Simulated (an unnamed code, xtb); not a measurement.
CHFOSi−: where a starting geometry ends

The starting geometry of this gas-phase doublet has its atoms placed at random.

```xyz
5

C     1.2215   -1.1259   -1.1609
F    -1.1308   -0.5341    0.3637
O     0.0601    1.6707   -0.5165
Si    0.8301    0.3861    0.9420
H    -0.0508   -1.1155    1.2994
```

Question: One run relaxed it with r2SCAN-D4/def2-SVPD. What is a likely outcome?

Answer: It ends as a structure given below by its coordinates. Contacts that close: C1–Si4 (2.62 → 1.88 Å), F2–Si4 (2.24 → 1.68 Å), O3–Si4 (2.09 → 1.59 Å), Si4–H5 (1.78 → 1.51 Å).

The energy falls by 7.69 eV over 14 steps:

| step | E − E(last) (eV) |
| --- | --- |
| 1 | 7.691 |
| 2 | 6.097 |
| 4 | 3.264 |
| 5 | 2.474 |
| 7 | 0.360 |
| 8 | 0.043 |
| 10 | 0.002 |
| 11 | 0.000 |
| 13 | 0.000 |
| 14 | 0.000 |

Final geometry (Å):

```yaml
atoms:
  - { symbol: C, position_ang: [1.2603, -0.8779, -1.0535] }
  - { symbol: F, position_ang: [-1.4037, -0.6256, 0.0910] }
  - { symbol: O, position_ang: [0.4442, 1.4573, -0.0363] }
  - { symbol: Si, position_ang: [0.1769, -0.0818, 0.2637] }
  - { symbol: H, position_ang: [0.4524, -0.5905, 1.6627] }
```

From the same start GFN2-xTB ends elsewhere, differing in C1–O3 (1.53 against 2.67 Å here).

From so rough a start the end depends on the optimiser's path, so another program may land elsewhere. The end wasn't checked by frequencies. Open shells are spin-unrestricted. Run with the unnamed code, 4.1 min on 2 threads of Arm Neoverse V1, on a shared host.
